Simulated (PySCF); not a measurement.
**Finite-field polarisability of Kr⁺ (krypton, charge +1)**

[Ar] 3d10 4s2 4p5, 2P determinant. All numbers are calculated (PySCF 2.14, the non-relativistic Hamiltonian (point nucleus), in dyall-av2z). Frozen: [Ar] 3d10. Energy changes in a uniform field (μhartree):

| axis | F (au) | HF | MP2 | CCSD | CCSD(T) |
| --- | --- | --- | --- | --- | --- |
| x | 0.0044 | -99.522 | -98.701 | -98.891 | -99.020 |
| x | 0.0088 | -398.103 | -394.820 | -395.585 | -396.098 |
| y | 0.0043 | -99.485 | -99.566 | -100.021 | -100.185 |
| y | 0.0086 | -397.978 | -398.305 | -400.126 | -400.782 |

By symmetry the remaining axis equals y.

(1) Derive α along x at CCSD(T) from the two fields.

(2) And the mean polarisability at each level?

A double-zeta set is small for polarisabilities.

Results:

(1) With ΔE = −αF²/2 − γF⁴/24, α = −(16 ΔE(F) − ΔE(2F))/(6F²) = 10.23 bohr³.

(2) The components xx, yy, zz at CCSD(T) are 10.23, 10.84, 10.84, the third axis being equal by symmetry to one of the two computed. Means: HF 10.60, MP2 10.58, CCSD 10.62, CCSD(T) 10.63 bohr³.
